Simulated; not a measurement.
Species: Md I. Configuration: [Rn] 5f13 7s2 (the NIST ground configuration).

All-electron calculation, Dirac Kohn-Sham, BLYP, spin-unpolarised, spherical densities, point nucleus; open shells are shared between the two j in proportion to 2j + 1. Program: a radial shooting solver on a logarithmic mesh with Libxc functionals.

Energy parts (Ry):
part                        energy
total                  -71719.0877
kinetic                 93781.4891
electron-nucleus      -190728.1514
Hartree                 26376.2199
exchange-correlation    -1148.6452

Orbitals (lengths in bohr, moments of r in powers of bohr; <r^-3> diverges for s and p1/2; r(90%) holds 90 % of the orbital's charge):
1s1/2: occ. 2; eigenvalue (Ry) -10749.41; <r> 0.01177; <r^4> 1.160e-07; r(90%) 0.0221; small-component weight 1.60e-01
2s1/2: occ. 2; eigenvalue (Ry) -2082.352; <r> 0.04852; <r^4> 0.00001496; r(90%) 0.0775; small-component weight 3.84e-02
2p1/2: occ. 2; eigenvalue (Ry) -2012.340; <r> 0.03875; <r^4> 8.310e-06; r(90%) 0.0665; small-component weight 3.86e-02
2p3/2: occ. 4; eigenvalue (Ry) -1558.738; <r^-3> 49880; <r> 0.05031; <r^4> 0.00001881; r(90%) 0.0819; small-component weight 3.11e-02
3s1/2: occ. 2; eigenvalue (Ry) -540.4581; <r> 0.1271; <r^4> 0.0005326; r(90%) 0.188; small-component weight 1.34e-02
3p1/2: occ. 2; eigenvalue (Ry) -508.9225; <r> 0.1188; <r^4> 0.0004445; r(90%) 0.181; small-component weight 1.33e-02
3p3/2: occ. 4; eigenvalue (Ry) -401.8478; <r^-3> 12900; <r> 0.1394; <r^4> 0.0008032; r(90%) 0.209; small-component weight 1.11e-02
3d3/2: occ. 4; eigenvalue (Ry) -354.3930; <r^-3> 2318; <r> 0.1196; <r^4> 0.0004957; r(90%) 0.186; small-component weight 1.10e-02
3d5/2: occ. 6; eigenvalue (Ry) -334.0332; <r^-3> 1678; <r> 0.1255; <r^4> 0.0005824; r(90%) 0.194; small-component weight 1.05e-02
4s1/2: occ. 2; eigenvalue (Ry) -144.6656; <r> 0.2741; <r^4> 0.01034; r(90%) 0.393; small-component weight 5.02e-03
4p1/2: occ. 2; eigenvalue (Ry) -130.1353; <r> 0.2711; <r^4> 0.01030; r(90%) 0.393; small-component weight 4.91e-03
4p3/2: occ. 4; eigenvalue (Ry) -100.9365; <r^-3> 3584; <r> 0.3104; <r^4> 0.01737; r(90%) 0.448; small-component weight 4.07e-03
4d3/2: occ. 4; eigenvalue (Ry) -78.62852; <r^-3> 616.7; <r> 0.3037; <r^4> 0.01726; r(90%) 0.449; small-component weight 3.85e-03
4d5/2: occ. 6; eigenvalue (Ry) -73.48906; <r^-3> 432.9; <r> 0.3149; <r^4> 0.01978; r(90%) 0.464; small-component weight 3.66e-03
4f5/2: occ. 6; eigenvalue (Ry) -44.08670; <r^-3> 112.8; <r> 0.2971; <r^4> 0.01816; r(90%) 0.456; small-component weight 3.31e-03
4f7/2: occ. 8; eigenvalue (Ry) -42.65052; <r^-3> 104.2; <r> 0.3024; <r^4> 0.01937; r(90%) 0.463; small-component weight 3.23e-03
5s1/2: occ. 2; eigenvalue (Ry) -33.26655; <r> 0.5558; <r^4> 0.1668; r(90%) 0.783; small-component weight 1.76e-03
5p1/2: occ. 2; eigenvalue (Ry) -27.26114; <r> 0.5722; <r^4> 0.1924; r(90%) 0.813; small-component weight 1.65e-03
5p3/2: occ. 4; eigenvalue (Ry) -19.62545; <r^-3> 930.2; <r> 0.6546; <r^4> 0.3298; r(90%) 0.930; small-component weight 1.33e-03
5d3/2: occ. 4; eigenvalue (Ry) -11.00031; <r^-3> 137.7; <r> 0.7140; <r^4> 0.5042; r(90%) 1.04; small-component weight 1.10e-03
5d5/2: occ. 6; eigenvalue (Ry) -9.87873; <r^-3> 94.56; <r> 0.7421; <r^4> 0.5905; r(90%) 1.08; small-component weight 1.03e-03
5f5/2: occ. 5.57143; eigenvalue (Ry) -0.45489; <r^-3> 13.09; <r> 1.072; <r^4> 5.178; r(90%) 1.73; small-component weight 5.51e-04
5f7/2: occ. 7.42857; eigenvalue (Ry) -0.29783; <r^-3> 11.53; <r> 1.123; <r^4> 7.169; r(90%) 1.83; small-component weight 5.16e-04
6s1/2: occ. 2; eigenvalue (Ry) -4.51435; <r> 1.230; <r^4> 4.174; r(90%) 1.75; small-component weight 4.21e-04
6p1/2: occ. 2; eigenvalue (Ry) -2.73828; <r> 1.376; <r^4> 6.960; r(90%) 1.99; small-component weight 3.33e-04
6p3/2: occ. 4; eigenvalue (Ry) -1.59681; <r^-3> 125.1; <r> 1.679; <r^4> 16.18; r(90%) 2.46; small-component weight 2.20e-04
6d3/2: occ. 0; eigenvalue (Ry) -0.04009; <r^-3> 3.660; <r> 4.056; <r^4> 1482; r(90%) 7.18; small-component weight 4.30e-05
7s1/2: occ. 2; eigenvalue (Ry) -0.29666; <r> 3.792; <r^4> 444.7; r(90%) 5.67; small-component weight 3.77e-05
7p1/2: occ. 0; eigenvalue (Ry) -0.08808; <r> 5.483; <r^4> 2305; r(90%) 8.50; small-component weight 1.63e-05

The highest occupied level is 7s1/2 at -4.036 eV. For comparison, the ionisation energy in NIST's Atomic Spectra Database is 6.6 eV (semi-empirical). In exact Kohn-Sham theory the highest level is minus the ionisation energy, but local and semilocal functionals leave it too shallow, through self-interaction and a potential that decays too fast; potentials with the right tail come closer. Summed over all electrons, <r^2> = 86.47 bohr^2, which gives a Langevin (diamagnetic) susceptibility term of -68.5 x 10^-6 cm^3/mol.

Beside tabulated values, note that spin-unpolarised runs miss the spin-polarisation part of the exchange energy of open shells.

Cost: the calculation behind this needed 0.27 s of wall time on one thread (processor not recorded).
